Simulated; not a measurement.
Ar2+, configuration [He] 2s2 2p5.75 3s2 3p4 3d0.25 (fractional occupations, a model configuration). Method: non-relativistic Kohn-Sham, HCTH/407, spin-unpolarised, spherical densities, point nucleus; computed with a radial shooting solver on a logarithmic mesh with Libxc functionals.

Radial electron density D(r) = 4 pi r^2 rho(r):

```
   r/bohr * D(r) (the largest magnitude, 20.9, reaches the edge; | marks zero)
 0.004753 | *
 0.005402 |  *
 0.006189 |   *
  0.00709 |    *
 0.008123 |     *
 0.009233 |       *
  0.01058 |         *
  0.01212 |           *
  0.01377 |              *
  0.01578 |                 *
  0.01808 |                     *
  0.02055 |                         *
  0.02354 |                             *
  0.02697 |                                  *
   0.0309 |                                       *
  0.03512 |                                            *
  0.04024 |                                                *
   0.0461 |                                                   *
  0.05239 |                                                     *
  0.06002 |                                                      *
  0.06877 |                                                     *
  0.07816 |                                                  *
  0.08955 |                                               *
   0.1026 |                                           *
   0.1175 |                                       *
   0.1336 |                                     *
    0.153 |                                     *
   0.1753 |                                        *
   0.1993 |                                            *
   0.2283 |                                                 *
   0.2616 |                                                    *
   0.2973 |                                                     *
   0.3406 |                                                   *
   0.3902 |                                            *
   0.4471 |                                   *
   0.5081 |                          *
   0.5822 |                  *
    0.667 |             *
    0.758 |           *
   0.8685 |           *
    0.995 |            *
    1.131 |             *
    1.296 |             *
    1.484 |          *
    1.701 |       *
    1.933 |     *
    2.214 |  *
    2.537 | *
    2.883 |*
    3.304 *
    3.785 *
    4.302 *
    4.928 *
    5.646 *
    6.469 *
```

D(r) has 3 maxima, at r = 0.0591, 0.290, 1.15 bohr, and minima at 0.142, 0.789 bohr, inside which lie 2.18, 10.10 electrons.

Time and hardware: the calculation behind this took 0.11 s of wall time on one thread (processor not recorded).
